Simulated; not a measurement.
Th32+, 58 electrons, occupied as [Kr] 4d10 4f12 (the NIST ground configuration). Calculated with a radial shooting solver on a logarithmic mesh with Libxc functionals: scalar-relativistic Kohn-Sham, LB94 model potential, spin-polarised, spherical densities, finite nucleus; open shells are filled with parallel spins first (spin-orbit coupling, left out, can overturn this in heavy ions); Fermi nuclear charge, rms radius 5.7848 fm.

Radial electron density D(r) = 4 pi r^2 rho(r):

| r (bohr) | D(r) (e/bohr) | spin D(r) |
|---|---|---|
| 0.000803 | 14.61 | -0.0000220 |
| 0.0009054 | 17.21 | -0.0000258 |
| 0.001021 | 20.21 | -0.0000302 |
| 0.001151 | 23.67 | -0.0000352 |
| 0.001298 | 27.63 | -0.0000409 |
| 0.001463 | 32.14 | -0.0000473 |
| 0.001663 | 37.60 | -0.0000549 |
| 0.001875 | 43.35 | -0.0000628 |
| 0.002114 | 49.74 | -0.0000714 |
| 0.002384 | 56.74 | -0.0000806 |
| 0.002688 | 64.32 | -0.0000902 |
| 0.00303 | 72.39 | -0.000100 |
| 0.003444 | 81.40 | -0.000111 |
| 0.003883 | 90.03 | -0.000121 |
| 0.004378 | 98.57 | -0.000130 |
| 0.004936 | 106.7 | -0.000138 |
| 0.005566 | 114.1 | -0.000144 |
| 0.006275 | 120.4 | -0.000150 |
| 0.007132 | 125.5 | -0.000154 |
| 0.008042 | 128.3 | -0.000159 |
| 0.009067 | 129.1 | -0.000164 |
| 0.01022 | 128.0 | -0.000174 |
| 0.01153 | 125.1 | -0.000191 |
| 0.0131 | 120.9 | -0.000223 |
| 0.01477 | 116.8 | -0.000270 |
| 0.01665 | 114.0 | -0.000337 |
| 0.01878 | 113.7 | -0.000422 |
| 0.02117 | 116.9 | -0.000515 |
| 0.02387 | 124.2 | -0.000586 |
| 0.02713 | 136.0 | -0.000569 |
| 0.03059 | 149.3 | -0.000336 |
| 0.03449 | 162.1 | 0.000347 |
| 0.03889 | 171.6 | 0.00193 |
| 0.04384 | 175.0 | 0.00526 |
| 0.04943 | 171.3 | 0.0119 |
| 0.05618 | 160.9 | 0.0261 |
| 0.06335 | 148.8 | 0.0517 |
| 0.07142 | 139.8 | 0.0986 |
| 0.08053 | 137.9 | 0.182 |
| 0.0908 | 144.2 | 0.324 |
| 0.1032 | 156.1 | 0.574 |
| 0.1164 | 164.7 | 0.940 |
| 0.1312 | 163.8 | 1.47 |
| 0.1479 | 150.7 | 2.19 |
| 0.1668 | 129.5 | 3.08 |
| 0.188 | 108.9 | 4.09 |
| 0.2137 | 97.09 | 5.15 |
| 0.241 | 98.09 | 5.97 |
| 0.2717 | 105.4 | 6.42 |
| 0.3063 | 109.7 | 6.37 |
| 0.3454 | 103.9 | 5.81 |
| 0.3894 | 86.99 | 4.83 |
| 0.4426 | 61.98 | 3.55 |
| 0.499 | 38.86 | 2.37 |
| 0.5626 | 20.93 | 1.40 |
| 0.6344 | 9.582 | 0.710 |
| 0.7153 | 3.682 | 0.307 |
| 0.8064 | 1.169 | 0.109 |
| 0.9166 | 0.2727 | 0.0287 |
| 1.033 | 0.05463 | 0.00633 |
| 1.165 | 0.008396 | 0.00105 |

D(r) has 4 maxima, at r = 0.00892, 0.0438, 0.122, 0.306 bohr, and minima at 0.0179, 0.0780, 0.224 bohr, inside which lie 1.85, 10.94, 30.60 electrons.

The run behind this needed 0.23 s on one thread (processor not recorded).
